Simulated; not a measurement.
Spin states of VCl2, started bent 150. Each multiplicity (2, 4, 6) was relaxed separately from this start (or a copy with other small noise):

```xyz
3

V      0.0276    -0.0324    -0.4379
Cl     2.4369     0.0256     0.2337
Cl    -2.4645     0.0067     0.2041
```

Charge 0. Energies are electronic, without zero-point terms. Only these multiplicities were tried. The multiplicity alone is fixed; the spatial state is the one that the search reached.

Results with PBE0/def2-TZVP (unrestricted):

```tsv
state	ΔE (kcal/mol)	<S²>	point group	bonding	Hessian
doublet	19.7	1.74	D∞h	same bonds, linear	minimum
quartet	0.0	3.77	D∞h	same bonds, linear	minimum
sextet	92.7	8.76	D∞h	same bonds, linear	minimum
```

- doublet: distances V1–Cl2 2.184 Å, V1–Cl3 2.184 Å; angles at V1 180°.
- quartet: distances V1–Cl2 2.193 Å, V1–Cl3 2.193 Å; angles at V1 180°.
- sextet: distances V1–Cl2 2.382 Å, V1–Cl3 2.382 Å; angles at V1 180°.

doublet, sextet: This linear structure has bending modes that are not degenerate, as happens for one component of a Π or Δ state; one real determinant describes such a state only in part.
doublet: <S²> is 1.74 against 0.75 for a pure state, so the energy is that of a mixture of spin states.
